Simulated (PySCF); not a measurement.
C$_{4}$H$_{10}$Ga (SMILES C[CH2][Ga+][CH2]C), charge +1, singlet, at a GFN2-xTB geometry (such geometries of metal compounds can be far from the true shape).

Input for PySCF:
```python
from pyscf import gto, scf

mol = gto.M(
    atom='''
Ga   -0.061658    0.011760    0.136912
C     1.669096   -0.907510    0.976690
C     1.780746   -2.366401    0.565612
H     1.560439   -0.792323    2.061290
H     2.519395   -0.313570    0.622404
H     1.871940   -2.479102   -0.516185
H     0.929891   -2.953796    0.914620
H     2.679642   -2.788140    1.016819
C    -1.793986    0.945192   -0.683412
C    -1.455378    2.290662   -1.304090
H    -2.495245    1.042340    0.153361
H    -2.190648    0.238964   -1.421731
H    -0.744547    2.192486   -2.126532
H    -1.053814    2.988830   -0.567766
H    -2.368528    2.728093   -1.709349
''',
    basis='3-21g',
    charge=1,
    spin=0,
    verbose=4,
)

mf = scf.RHF(mol)
mf.kernel()
```

Q: What does this run give for the number of basis functions, Mulliken (on the basis functions themselves) charges in atom order, nuclear repulsion energy, HOMO energy?

A: 
| Property | Result |
|---|---|
| number of basis functions | 78 |
| Mulliken (on the basis functions themselves) charges in atom order | Ga1 1.12, C2 -0.74, C3 -0.62, H4 0.28, H5 0.28, H6 0.23, H7 0.23, H8 0.28, C9 -0.74, C10 -0.62, H11 0.28, H12 0.28, H13 0.23, H14 0.23, H15 0.28 |
| nuclear repulsion energy | 313.2479 Eh |
| HOMO energy | -14.52 eV |
